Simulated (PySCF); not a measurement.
**How methods differ on the ionisation energy of Ac⁴⁴⁺**

Ac⁴⁴⁺ [Kr] 4d9 [4d3/2^4 4d5/2^5, M_J = 5/2] → Ac⁴⁵⁺ [Kr] 4d8 [4d3/2^4 4d5/2^4, M_J = 4], as a difference of total energies. Calculation: PySCF 2.14, in an even-tempered Gaussian basis (16 s from 5.8 bohr⁻², ratio 2.8; 14 p from 7.5 bohr⁻², ratio 2.8; 9 d from 7.5 bohr⁻², ratio 2.8; 3 f from 33 bohr⁻², ratio 3); the two-component X2C-1e Hamiltonian. Correlated levels: [Ar] 3d10 frozen; the 90 highest virtual spinors dropped. "Screened" scales the spin-orbit matrix elements by Boettger's factors to mimic the two-electron term; Breit and QED terms are absent.

| method | ionisation energy (eV) |
| --- | --- |
| GHF (spin-free) | 2379.8 |
| GMP2 (spin-free) | 2380.3 |
| GHF (screened spin-orbit) | 2361.2 |
| GMP2 (screened spin-orbit) | 2361.7 |

Breit and QED terms and the two-electron picture change are absent.

The spin-free rows relax to the high-spin LS determinant and lack the spin-orbit shift.

The labels give the starting determinants; with spin-orbit coupling the two ends relaxed to ⟨J²⟩ = 8.75, ⟨L²⟩ = 6.20, ⟨S²⟩ = 0.95 and ⟨J²⟩ = 20.00, ⟨L²⟩ = 13.37, ⟨S²⟩ = 1.90.

For comparison: 2362 ± 4 eV (theoretical estimate listed by NIST; NIST Atomic Spectra Database, ionization energies).
